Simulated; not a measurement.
CH7BSSi can be A, `B[SiH](C)S`, or B, `BS[SiH2]C`.

Computed with an electronic-structure code on PBE0-D4/def2-TZVP structures; ΔE is electronic, products minus reactants. CCSD(T)/CBS is the MP2 limit (def2-TZVPP, def2-QZVPP) plus CCSD(T) − MP2 in def2-TZVPP, frozen cores. DFT in def2-TZVPP. B3LYP here is the variant with VWN-RPA as its local correlation; programs differ in this. One conformer a species, not always the lowest.

**Question.** Which is lower in electronic energy at CCSD(T)/CBS, and by how much? (Estimate.)

**Answer.** Computed: B, by 117.7 kJ/mol.

**Question.** Give E(B) − E(A) in kJ/mol with BLYP-D4, HF/def2-TZVPP, CCSD/def2-TZVPP, ωB97M-V, CCSD(T)/def2-SVP, B2PLYP, B3LYP-D4. (Best estimate.)

**Answer.** The program gave: BLYP-D4 -118.5, HF/def2-TZVPP -111.9, CCSD/def2-TZVPP -115.0, ωB97M-V -119.6, CCSD(T)/def2-SVP -127.6, B2PLYP -121.2, B3LYP-D4 -117.8. None reverses the order clearly.

**Question.** Does the order hold for the free energy at 298.15 K (harmonic terms from PBE0-D4)? (An estimate is asked.)

**Answer.** The program gave: Yes: G(B) − G(A) = -111.9 kJ/mol, for one conformer each. Modes under 60 cm⁻¹, often nearly free rotors, make the harmonic entropy too high.

Largest T1 diagnostic: 0.013.

Leaving LDA and LC-ωPBE aside and taking each functional with its dispersion term where it has one, the values, not all of them listed here, spread over 6.3 kJ/mol, from B2PLYP to ωB97X-V. LDA lies −6.3 kJ/mol from PBE without D4. In def2-TZVPP, CCSD(T) changes the Hartree–Fock value by −6.3 kJ/mol (the triples alone add −3.1 kJ/mol) and MP2 changes it by −14.3 kJ/mol.

Wall times of runs on species here (11 atoms): BLYP-D4/def2-TZVPP single point (2 runs), 2.4 to 5.5 s each; B3LYP-D4/def2-TZVPP single point (2 runs), 5.5 to 13 s each; wB97M-V/def2-TZVPP single point (2 runs), 11 to 31 s each; CCSD(T)/def2-TZVPP single point (2 runs), 3.9 to 13 min each. They ran on 2 threads of Arm Neoverse N1 or Intel Xeon Platinum 8581C. The hosts were shared, and the program was a development build.
